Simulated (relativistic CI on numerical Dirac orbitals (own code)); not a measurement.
Radial parameters of Cn²⁺

Method of calculation: Dirac-Coulomb-Breit CI, separate exchange-only KLI orbitals for each configuration, model QED (radiative potential, 1s self-energy scaled to tabulated hydrogen-like ionisation energies up to Z = 110 and extrapolated), valence Slater integrals scaled by 0.85, P86 correlation energy added to each configuration (own radial code, finite nucleus).

Slater integrals F^k, G^k are unscaled and averaged over j, outside the closed core [Rn] 5f14; ζ comes from projecting the Hamiltonian with its Breit term on Σ l·s of the shell.

- 6d9 7s: ζ(6d) = 9611.8, G^2(6d,7s) = 34769 cm⁻¹; <r>(6d) = 1.645, <r^2>(6d) = 3.102, <r>(7s) = 2.23, <r^2>(7s) = 5.55 (bohr units).
- 6d8 7s2: F^2(6d,6d) = 65034, F^4(6d,6d) = 43720, ζ(6d) = 9941.8 cm⁻¹; <r>(6d) = 1.628, <r^2>(6d) = 3.031 (bohr units).
- 6d9 7p: ζ(6d) = 10120, F^2(6d,7p) = 29141, G^1(6d,7p) = 16099, G^3(6d,7p) = 12272, ζ(7p) = 25251 cm⁻¹; <r>(6d) = 1.631, <r^2>(6d) = 3.046, <r>(7p) = 3.068, <r^2>(7p) = 10.66 (bohr units).

Question: Give the Racah parameters of the d shell in 6d8 7s2.

Answer: B = F²/49 − 5F⁴/441 = 832 cm⁻¹ and C = 35F⁴/441 = 3470 cm⁻¹; values fitted to spectra at such low charge are typically 15 to 30 % smaller.

In this model ζ of a weakly bound d, f or g electron outside closed shells comes out too small, for d by up to a factor of two or three and at times with the wrong sign; that of an outer p electron is too small as well.

Correlation outside the listed configurations is missing or only estimated: errors of thousands of cm⁻¹ between configurations and terms are usual at this charge. Rates and lifetimes follow the computed energies and can be off by large factors. The fine structure of a lone outer electron comes out too small, for d and f at times inverted, and misplaced configurations move strength between like terms.

Averages of the first 10 configurations, taken without configuration mixing, which lowers the lowest level and can move excited configurations by several eV; other configurations of the list can lie among them:

```json
{"Configuration": "6d9 7s", "Parity": "even", "States": "20", "Average energy above the lowest level (eV)": "1.6"}
{"Configuration": "6d10", "Parity": "even", "States": "1", "Average energy above the lowest level (eV)": "1.1"}
{"Configuration": "6d8 7s2", "Parity": "even", "States": "45", "Average energy above the lowest level (eV)": "3.5"}
{"Configuration": "6d9 7p", "Parity": "odd", "States": "60", "Average energy above the lowest level (eV)": "13.7"}
{"Configuration": "6d7 7s2 7p", "Parity": "odd", "States": "720", "Average energy above the lowest level (eV)": "17.7"}
{"Configuration": "6d9 7d", "Parity": "even", "States": "100", "Average energy above the lowest level (eV)": "22.4"}
{"Configuration": "6d8 7s 7p", "Parity": "odd", "States": "540", "Average energy above the lowest level (eV)": "15.0"}
{"Configuration": "6d8 7s 6f", "Parity": "odd", "States": "1260", "Average energy above the lowest level (eV)": "27.4"}
{"Configuration": "6d9 8s", "Parity": "even", "States": "20", "Average energy above the lowest level (eV)": "20.7"}
{"Configuration": "6d8 7s 8s", "Parity": "even", "States": "180", "Average energy above the lowest level (eV)": "22.8"}
```

Timing: the calculation behind this took 5.5 s on one thread of Intel Xeon Platinum 8259CL (Skylake/Cascade Lake). The host was shared with other jobs.
